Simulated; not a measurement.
Reactions of `C[SiH](C)[AlH][NH2]`.

Program: an electronic-structure code. Geometries: PBE0-D4/def2-TZVP. ΔE: electronic, gas phase. CBS: MP2 limit from def2 TZ/QZ plus the TZ coupled-cluster correction, frozen cores. This one scheme is used for every species. DFT in def2-TZVPP. For Ga outer-core shells are correlated without core-valence functions, which leaves a few kJ/mol of doubt a bond. Scalar relativity is left out up to krypton. One conformer a species, not always the lowest. Close contacts that the SMILES don't draw, and that count in the energies: Cl···Al 2.70 Å in `[NH2][AlH][CH2]Cl`.

```json
{"reaction": "`C[SiH](C)[AlH][NH2]` + `BF` → `[NH2][AlH][BH]F` + `C[SiH2]C`", "PBE0-D4 (kcal/mol)": "9.4", "CCSD(T)/CBS(def2) (kcal/mol)": "8.4"}
{"reaction": "`C[SiH](C)[AlH][NH2]` + `BO[SiH3]` → `BO[SiH](C)C` + `[NH2][AlH][SiH3]`", "PBE0-D4 (kcal/mol)": "-7.6", "CCSD(T)/CBS(def2) (kcal/mol)": "-7.1"}
{"reaction": "`C[SiH](C)[AlH][NH2]` + NH₃ → `[NH2][AlH][NH2]` + `C[SiH2]C`", "PBE0-D4 (kcal/mol)": "-18.9", "CCSD(T)/CBS(def2) (kcal/mol)": "-22.3"}
{"reaction": "`C[SiH](C)[AlH][NH2]` + `CCCl` → `C[SiH](C)C` + `[NH2][AlH][CH2]Cl`", "PBE0-D4 (kcal/mol)": "-7.1", "CCSD(T)/CBS(def2) (kcal/mol)": "-9.2"}
{"reaction": "`C[SiH](C)[AlH][NH2]` + `C=NBC` → `C=N[BH][AlH][NH2]` + `C[SiH](C)C`", "PBE0-D4 (kcal/mol)": "2.2", "CCSD(T)/CBS(def2) (kcal/mol)": "1.4"}
{"reaction": "`C[SiH](C)[AlH][NH2]` + `BNC=C` → `BN[SiH](C)C` + `C=[CH][AlH][NH2]`", "PBE0-D4 (kcal/mol)": "-17.5", "CCSD(T)/CBS(def2) (kcal/mol)": "-23.4"}
{"reaction": "`C[SiH](C)[AlH][NH2]` + `C=C[NH][GaH2]` → `C[SiH](C)[NH][GaH2]` + `C=[CH][AlH][NH2]`", "PBE0-D4 (kcal/mol)": "-19.8", "CCSD(T)/CBS(def2) (kcal/mol)": "-26.2"}
{"reaction": "`C[SiH](C)[AlH][NH2]` + `N=C[SiH3]` → `C[SiH](C)[AlH2]` + `N=C(N)[SiH3]`", "PBE0-D4 (kcal/mol)": "22.1", "CCSD(T)/CBS(def2) (kcal/mol)": "26.9"}
{"reaction": "`C[SiH](C)[AlH][NH2]` + H₂ → `[NH2][AlH2]` + `C[SiH2]C`", "PBE0-D4 (kcal/mol)": "-4.1", "CCSD(T)/CBS(def2) (kcal/mol)": "-5.9"}
{"reaction": "`C[SiH](C)[AlH][NH2]` + `[AlH2][NH][AlH2]` → `[NH2][AlH][AlH2]` + `C[SiH](C)[NH][AlH2]`", "PBE0-D4 (kcal/mol)": "7.6", "CCSD(T)/CBS(def2) (kcal/mol)": "7.5"}
```

Largest T1 diagnostic: 0.017, for `C=N[BH][AlH][NH2]`.

Wall times of runs on species here (2 to 15 atoms): PBE0-D4/def2-TZVPP single point (27 runs), 0.05 to 6 s each on 2 to 4 threads, plus one NVIDIA H100 GPU for one of the runs; PBE0-D4/def2-TZVP vibrational analysis (24 runs), 0.15 s to 4.5 min each on 2 to 4 threads, plus one NVIDIA H100 GPU for one of the runs. They ran on various AMD EPYC, Arm Neoverse and Intel Xeon processors (where recorded). Some hosts and some GPUs were shared with other jobs. The program was a development build.
